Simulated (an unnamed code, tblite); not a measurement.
Spin states of W(NEt)Me4 (C₆H₁₇NW), each relaxed with PBE0-D4/def2-SVP in the unnamed code. Electronic energies in the gas phase.

In the def2 sets W takes a core potential; there is no spin–orbit coupling. The xTB rows come from tblite. B3LYP takes the VWN-RPA correlation. Correlated methods freeze 7 core orbitals; core or outer-core shells of W are correlated, in sets that lack core-valence functions.

Singlet geometry:

Cartesian coordinates in Å:
```
W -0.496 -0.277 -0.511
N 1.085 -0.556 0.128
C 2.374 -0.684 0.711
C 2.636 0.404 1.743
H 2.462 -1.680 1.182
H 3.142 -0.644 -0.083
H 3.638 0.283 2.181
H 2.575 1.400 1.280
H 1.892 0.358 2.552
C -1.625 0.345 1.265
H -1.181 1.184 1.816
H -1.755 -0.501 1.958
H -2.630 0.661 0.931
C -1.759 -1.978 -0.231
H -1.625 -2.537 0.706
H -1.430 -2.645 -1.059
H -2.833 -1.765 -0.363
C -0.539 -0.032 -2.639
H -1.475 0.418 -3.011
H -0.479 -1.072 -3.026
H 0.308 0.520 -3.071
C -0.554 1.906 -0.584
H -0.291 2.408 0.357
H -1.574 2.225 -0.862
H 0.134 2.256 -1.371
```

Triplet geometry:

```xyz
25

W    -0.3258    0.1662    0.4687
N     1.2234   -0.1200   -0.2749
C     2.4018   -0.3875   -1.0147
C     2.1314   -0.8648   -2.4344
H     3.0237    0.5275   -1.0346
H     3.0005   -1.1415   -0.4693
H     3.0750   -1.0599   -2.9668
H     1.5408   -1.7934   -2.4268
H     1.5664   -0.1076   -2.9987
C    -1.8994    1.1471   -0.8321
H    -2.5047    0.6511   -1.5970
H    -1.1408    1.8055   -1.2962
H    -2.5328    1.7060   -0.1253
C    -0.1232    2.0581    1.4713
H    -0.0231    2.9128    0.7805
H     0.7260    2.0738    2.1726
H    -1.0450    2.2105    2.0658
C    -0.2102   -0.7574    2.4048
H    -1.1510   -0.5049    2.9325
H     0.6213   -0.3696    3.0142
H    -0.1329   -1.8574    2.3666
C    -1.9297   -1.3576   -0.0473
H    -2.4491   -1.4129   -1.0089
H    -2.6423   -1.3415    0.7914
H    -1.2004   -2.1827    0.0585
```

Only these spin states were relaxed.

```
              level  triplet − singlet (kJ/mol)  lowest of these                                   remarks
           GFN1-xTB                       160.7          singlet                                         –
           GFN2-xTB                       128.8          singlet                                         –
   PBE-D4/def2-TZVP                       162.9          singlet                                         –
r2SCAN-D4/def2-TZVP                       161.6          singlet                                         –
 B3LYP-D4/def2-TZVP                       169.1          singlet                                         –
  PBE0-D4/def2-TZVP                       169.5          singlet                                         –
   B2PLYP/def2-TZVP                       183.4          singlet  test for broken spin undecided (singlet)
```

```
  state  donor atoms  mean metal–ligand distance (Å)  range (Å)  Mulliken spin on the metal (PBE0)
singlet            5                           2.077  1.73–2.19                                  0
triplet            5                           2.116  1.74–2.27                               1.09
```

⟨S²⟩ at PBE0-D4/def2-TZVP: singlet 0.00 (pure 0.00), triplet 2.01 (pure 2.00).

Change of the triplet − singlet gap on mixing in exact exchange, in kJ/mol: PBE to PBE0 (25 % exact exchange) 6.6.

The xTB methods have no spin-polarisation term.

Timing (inputs of 25 atoms): wall time on AMD EPYC 7R13, plus one NVIDIA H100 GPU. For example: PBE-D4/def2-TZVP single point in the unnamed code (2 runs), 1.9 to 2.9 s each on one NVIDIA H100 GPU, with 2 threads; PBE0-D4/def2-TZVP single point in the unnamed code (2 runs), 2 to 3.1 s each on one NVIDIA H100 GPU, with 2 threads; B3LYP-D4/def2-TZVP single point in the unnamed code (2 runs), 2.7 to 3.5 s each on one NVIDIA H100 GPU, with 2 threads; r2SCAN-D4/def2-TZVP single point in the unnamed code (2 runs), 2.1 to 4.2 s each on one NVIDIA H100 GPU, with 2 threads; PBE0-D4/def2-SVP relaxation in the unnamed code (2 runs), 39 to 75 s each on one NVIDIA H100 GPU, with 2 threads. Each time covers all that its run computed. The hosts and some GPUs were shared, and the unnamed code was a development build.
